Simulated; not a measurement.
A set of 12 reactions (redistribution), with CCSD(T)/CBS values in kJ/mol:

```csv
reaction,ΔE
`OB(O)[Te][SiH3]` + `C[SiH2]C=O` → `O=CB(O)O` + `C[SiH2][Te][SiH3]`,-54.1
`[NH]=[Ta]([NH2])([OH])[F]` + `[CH3][Mo]([NH2])(=[O])=[S]` → `[NH]=[Ta]([NH2])([NH2])[OH]` + `[CH3][Mo](=[O])([F])=[S]`,53.1
`[CH3][Hf]([F])([F])[F]` + `SBCl` → `[F][Hf]([F])([F])[SH]` + `CBCl`,-51.7
`C[C](F)(Cl)[SnH3]` + `BOC[SiH3]` → `[SiH3]C[O][SnH3]` + `BC(C)(F)Cl`,83.2
`[F][SbH][SeH]` + `[SH][In]([Cl])[Cl]` → `[F][SbH][SH]` + `[Cl][In]([Cl])[SeH]`,-6.1
`[OH][InH][F]` + `F[SiH](S)I` → `[OH][In]([F])[SH]` + `F[SiH2]I`,-22.1
`C[N](C)[Au]` + `[CH3][Zn][F]` → `[F][Au]` + `[CH3][Zn][N](C)C`,135.3
`[CH3][Al]([SiH3])[O][SiH3]` + `[OH][GeH2][SiH3]` → `[CH3][Al]([SiH3])[SiH3]` + `[OH][GeH2][O][SiH3]`,113.6
`[F][GeH2][SiH3]` + `OB(Cl)Cl` → `OB([SiH3])Cl` + `[F][GeH2][Cl]`,27.1
`[OH][Mo]([F])(=[S])([Cl])[Cl]` + `COC(F)[SeH]` → `C[O][Mo]([F])(=[S])([Cl])[Cl]` + `OC(F)[SeH]`,-29.7
`[NH2][Sc]([NH2])[OH]` + `C[Si](C)(O)O` → `[NH2][Sc]([OH])[OH]` + `C[Si](C)(N)O`,-30.3
`C=C[SiH](O)O` + `O[SiH2][SiH2][GeH3]` → `C=C[SiH](O)[SiH2]O` + `O[SiH2][GeH3]`,57.0
```

Gas-phase electronic energies from the program, PBE0-D4/def2-TZVP geometries. CBS: MP2 limit from def2 TZ/QZ plus the TZ coupled-cluster correction, frozen cores. This one scheme is used for every species. Functionals use def2-TZVPP. B3LYP here is the variant with VWN-RPA as its local correlation; programs differ in this. Elements past krypton have def2 core potentials. For Au, Ge, Hf, I, In, Mo, Sb, Sc, Se, Sn, Ta, Te outer-core shells are correlated without core-valence functions, which leaves a few kJ/mol of doubt a bond. Scalar relativity is left out up to krypton. One conformer a species, not always the lowest. Close contacts that the SMILES don't draw, and that count in the energies: Cl···B 2.08 Å in `BC(C)(F)Cl`.

(1) Give the mean, mean absolute and largest difference (level minus CCSD(T)/CBS, kJ/mol) for: PBE-D4, r2SCAN-D4, B3LYP-D4, ωB97M-V, B2PLYP, PBE0, B3LYP, MP2/def2-TZVPP, CCSD/def2-TZVPP, HF/def2-QZVPP, MP2/def2-QZVPP, SCS-MP2/def2-QZVPP, HF/CBS(def2), MP2/CBS(def2). (An estimate is asked.)

The largest T1 diagnostic in the set is 0.030, for `[F][Au]` (customary mark 0.02).

CCSD(T)/CBS is a level of theory with its own doubt, and the functionals carry their triple-zeta basis error, so these figures describe this set and don't rank the functionals.

Results:

(1) Computed: 
| level | mean | mean absolute | largest |
| --- | --- | --- | --- |
| PBE-D4 | -0.5 | 4.3 | -13.0 |
| r2SCAN-D4 | 0.0 | 3.2 | -13.2 |
| B3LYP-D4 | -0.6 | 2.8 | -14.9 |
| ωB97M-V | -2.1 | 5.1 | -38.8 |
| B2PLYP | -0.7 | 1.9 | -6.3 |
| PBE0 | -1.7 | 3.7 | -19.0 |
| B3LYP | -1.0 | 3.7 | -17.9 |
| MP2/def2-TZVPP | 1.7 | 3.3 | 22.5 |
| CCSD/def2-TZVPP | -0.6 | 3.1 | -12.6 |
| HF/def2-QZVPP | -7.1 | 11.6 | -63.4 |
| MP2/def2-QZVPP | 1.8 | 3.5 | 24.5 |
| SCS-MP2/def2-QZVPP | 0.2 | 2.1 | 10.8 |
| HF/CBS(def2) | -7.1 | 11.6 | -63.4 |
| MP2/CBS(def2) | 1.8 | 3.8 | 25.7 |

Wall-clock times of runs on species here (2 to 14 atoms): PBE-D4/def2-TZVPP single point (48 runs), 0.95 to 9 s each on 2 to 8 threads, plus one NVIDIA H100 GPU for 4 of the runs; B3LYP-D4/def2-TZVPP single point (48 runs), 0.8 to 15 s each on 2 to 8 threads, plus one NVIDIA H100 GPU for 4 of the runs; B97M-V/def2-TZVPP single point (39 runs), 2 to 29 s each on 2 to 8 threads, plus one NVIDIA H100 GPU for 2 of the runs; CCSD(T)/def2-QZVPP single point (5 runs), 6 s to 5.5 min each on 2 threads, plus one NVIDIA H100 GPU for 3 of the runs; PBE0-D4/def2-TZVP relaxation (48 runs), 2.6 s to 3.7 min each on 2 to 8 threads, plus one NVIDIA H100 GPU for 7 of the runs; PBE0-D4/def2-TZVP vibrational analysis (39 runs), 6.5 s to 5.5 min each on 2 to 8 threads, plus one NVIDIA H100 GPU for 4 of the runs. They ran on various AMD EPYC, Arm Neoverse and Intel Xeon processors (where recorded). Some hosts and some GPUs were shared with other jobs. The program was a development build.
